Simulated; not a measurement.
A set of 12 reactions (substitution), with CCSD(T)/CBS values in kJ/mol:

```tsv
reaction	ΔE
`CC1CCC(=O)O1` + `OC1=NCN1` → `CN1CN=C1O` + `O=C1CCCO1`	36.1
`CBC(C)=O` + `S[SiH]1CC1` → `CS[SiH]1CC1` + `CBC=O`	49.9
`CC([SiH3])C=N` + `C#CO` → `C#COC=N` + `CC[SiH3]`	2.0
`COB(F)F` + `CNC` → `CN(C)C` + `OB(F)F`	-39.4
`CCCCC#N` + `BO` → `BOCCC` + `CC#N`	38.5
`C/C(Cl)=C/CO` + `C#CS` → `C#CSCO` + `C=C(C)Cl`	2.1
`N#CC1=CCCC1` + `BCO` → `BCOC#N` + `C1=CCCC1`	81.3
`C=CC([SiH3])=S` + `O[Si](Cl)(Cl)Cl` → `C=CO[Si](Cl)(Cl)Cl` + `[SiH3]C=S`	65.3
`C=C(Cl)OC` + HBr → `C=C(Br)OC` + HCl	-4.9
`O=CCBr` + HI → `BrCI` + `C=O`	43.5
`C=CBI` + `C#CCO` → `C#CCOC=C` + `BI`	82.4
`C=[CH][AlH][SiH2]Cl` + `O[Si](O)(O)O` → `C=CO[Si](O)(O)O` + `[AlH2][SiH2]Cl`	85.4
```

Gas-phase electronic energies from the program, PBE0-D4/def2-TZVP geometries. CBS: MP2 limit from def2 TZ/QZ plus the TZ coupled-cluster correction, frozen cores. This one scheme is used for every species. Functionals use def2-TZVPP. Elements past krypton have def2 core potentials. For Br, I outer-core shells are correlated without core-valence functions, which leaves a few kJ/mol of doubt a bond. Scalar relativity is left out up to krypton. One conformer a species, not always the lowest. Close contacts that the SMILES don't draw, and that count in the energies: O···B 1.68 Å in `BCO`.

(1) Give the mean, mean absolute and largest difference (level minus CCSD(T)/CBS, kJ/mol) for: PBE-D4, r2SCAN-D4, PBE0-D4, ωB97X-V, PBE, r2SCAN, PBE0, HF/def2-TZVPP, SCS-MP2/def2-TZVPP, CCSD/def2-TZVPP, CCSD(T)/def2-TZVPP, MP2/def2-QZVPP, HF/CBS(def2), CCSD/CBS(def2). (Best estimate.)

The largest T1 diagnostic in the set is 0.017, for `C=CC([SiH3])=S` (customary mark 0.02).

CCSD(T)/CBS is a level of theory with its own doubt, and the functionals carry their triple-zeta basis error, so these figures describe this set and don't rank the functionals.

Results:

(1) Computed: 
```tsv
level	mean	mean absolute	largest
PBE-D4	-2.0	5.1	-12.0
r2SCAN-D4	-1.2	5.6	10.8
PBE0-D4	-0.7	3.8	-9.4
ωB97X-V	-2.9	6.3	-12.3
PBE	-2.0	6.1	-12.1
r2SCAN	-1.2	6.0	-11.4
PBE0	-0.7	4.9	10.2
HF/def2-TZVPP	-5.4	11.9	-44.7
SCS-MP2/def2-TZVPP	-1.0	1.4	-2.9
CCSD/def2-TZVPP	-0.7	3.2	7.9
CCSD(T)/def2-TZVPP	-0.3	2.0	5.8
MP2/def2-QZVPP	1.4	3.8	9.9
HF/CBS(def2)	-5.8	12.1	-45.6
CCSD/CBS(def2)	-0.4	1.8	-6.7
```

Wall times of runs on species here (2 to 15 atoms): PBE-D4/def2-TZVPP single point (48 runs), 0.25 to 13 s each on 2 to 8 threads, plus one NVIDIA H100 GPU for 5 of the runs; wB97X-V/def2-TZVPP single point (48 runs), 0.6 to 22 s each on 2 to 8 threads, plus one NVIDIA H100 GPU for 5 of the runs; CCSD(T)/def2-QZVPP single point (12 runs), 0.95 s to 2.2 min each on 2 to 4 threads, plus one NVIDIA H100 GPU for 2 of the runs; PBE0-D4/def2-TZVP vibrational analysis (38 runs), 1.5 s to 5.1 min each on 2 to 8 threads, plus one NVIDIA H100 GPU for 2 of the runs. They ran on various AMD EPYC, Arm Neoverse and Intel Xeon processors (where recorded). Some hosts and some GPUs were shared, so the times are rough. The program was a development build.
